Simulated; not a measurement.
Results of a calculation; reference values are marked as such.
Trend from Hf to Rn: ionisation energy by Delta-SCF between NIST ground configurations, and size. Level of theory: scalar-relativistic Kohn-Sham, BLYP, spin-unpolarised, spherical densities, finite nucleus; Fermi nuclear charge, rms radius of each element as measured or else 0.836 A^(1/3) + 0.57 fm (a radial shooting solver on a logarithmic mesh with Libxc functionals).

species	configuration	configuration of the ion	IE (eV)	NIST (eV)	kind	outermost	<r> outermost (bohr)	r at 0.001 e/bohr^3 (bohr)
Hf	[Xe] 4f14 5d2 6s2	[Xe] 4f14 5d1 6s2	6.378	6.825	exp.	6s	3.45	4.99
Ta	[Xe] 4f14 5d3 6s2	[Xe] 4f14 5d3 6s1	8.391	7.550	exp.	6s	3.31	4.90
W	[Xe] 4f14 5d4 6s2	[Xe] 4f14 5d4 6s1	8.812	7.864	exp.	6s	3.19	4.80
Re	[Xe] 4f14 5d5 6s2	[Xe] 4f14 5d5 6s1	9.187	7.834	exp.	6s	3.08	4.71
Os	[Xe] 4f14 5d6 6s2	[Xe] 4f14 5d6 6s1	9.527	8.438	exp.	6s	2.99	4.62
Ir	[Xe] 4f14 5d7 6s2	[Xe] 4f14 5d7 6s1	9.842	8.967	exp.	6s	2.91	4.54
Pt	[Xe] 4f14 5d9 6s1	[Xe] 4f14 5d9	9.235	8.959	exp.	6s	2.94	4.38
Au	[Xe] 4f14 5d10 6s1	[Xe] 4f14 5d10	9.461	9.226	exp.	6s	2.88	4.30
Hg	[Hg]	[Xe] 4f14 5d10 6s1	10.689	10.438	exp.	6s	2.71	4.33
Tl	[Hg] 6p1	[Hg]	5.191	6.108	exp.	6p	3.86	4.60
Pb	[Hg] 6p2	[Hg] 6p1	6.539	7.417	exp.	6p	3.39	4.77
Bi	[Hg] 6p3	[Hg] 6p2	7.824	7.286	exp.	6p	3.08	4.80
Po	[Hg] 6p4	[Hg] 6p3	9.083	8.418	exp.	6p	2.84	4.76
At	[Hg] 6p5	[Hg] 6p4	10.330	9.318	exp.	6p	2.65	4.68
Rn	[Rn]	[Hg] 6p5	11.577	10.749	exp.	6p	2.49	4.59

Reference values: NIST Atomic Spectra Database (exp. = measured, semi-emp. = semi-empirical, theory = theoretical value adopted there). Spin polarisation and multiplet splitting are left out, so open shells lie too high by an amount that depends on their filling. Spin-orbit splitting is averaged out at the scalar-relativistic level.

Beside tabulated values, note that spin-unpolarised runs miss the spin-polarisation part of the exchange energy of open shells, and scalar-relativistic runs lack spin-orbit coupling.

Run times: 30 timed runs behind this took 0.15 to 0.19 s of wall time each (median 0.17 s), on one thread (processor not recorded).
